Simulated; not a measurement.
C6H14Cl2O2Ti (`CC(C)[O][Ti]([Cl])([Cl])[O]C(C)C`), 25 atoms. Total charge 0; spin multiplicity 1. Correlated methods include outer-core shells of Ti, which these sets cover unevenly. Scalar relativity is left out up to krypton. Hardware: A = 11 threads of an AMD EPYC 7R13 on a shared host; B = 11 threads of an AMD EPYC 7R13 on a shared host and a whole NVIDIA H100 80 GB. Correlated methods freeze the cores.

Q: How many basis functions does each run have, and how long does it take? RKS r2SCAN0-D4/def2-TZVPP energy [B]; RHF-CCSD(T)/def2-TZVPP energy [B]; RKS LC-ωPBE/def2-TZVPP energy [B]; RKS ωB97M-V/def2-QZVPP energy [B]; RKS PBE0-D4/def2-QZVPP energy [B]; RHF-CCSD(T)/def2-SVP energy [B]; RHF-MP2/def2-QZVPP energy [B]; RKS PBE0-D4/def2-TZVP relaxation (14 steps) [B]; RKS B97M-V/def2-TZVPP energy [B]; RKS ωB97M-V/def2-SVP energy [A]; RKS PBE0-D4/def2-SVP energy [A]; RKS B3LYP-D4/def2-TZVPP energy and forces [B]. (An estimate is asked.)

A: the program gave: Other jobs shared the machine, so times are rough.

```
                    level                        job  functions  wall time  peak host memory (GiB)
     RKS PBE0-D4/def2-SVP                 energy [A]        249      3.7 s                     1.9
   RKS LC-ωPBE/def2-TZVPP                 energy [B]        592      4.5 s                     1.9
     RHF-CCSD(T)/def2-SVP                 energy [B]        249        7 s                     1.9
RKS r2SCAN0-D4/def2-TZVPP                 energy [B]        592      7.5 s                     1.9
    RKS B97M-V/def2-TZVPP                 energy [B]        592      8.5 s                     1.3
   RKS PBE0-D4/def2-QZVPP                 energy [B]       1109      9.5 s                     1.9
     RKS ωB97M-V/def2-SVP                 energy [A]        249       10 s                     1.9
       RHF-MP2/def2-QZVPP                 energy [B]       1109       11 s                     1.9
  RKS B3LYP-D4/def2-TZVPP      energy and forces [B]        592       11 s                     1.9
   RKS ωB97M-V/def2-QZVPP                 energy [B]       1109       12 s                     1.9
    RKS PBE0-D4/def2-TZVP  relaxation (14 steps) [B]        451       37 s                     1.2
   RHF-CCSD(T)/def2-TZVPP                 energy [B]        592       95 s                     1.9
```

B3LYP here is the variant with VWN-RPA as its local correlation; programs differ in this. LC-ωPBE has ω = 0.4 bohr⁻¹.
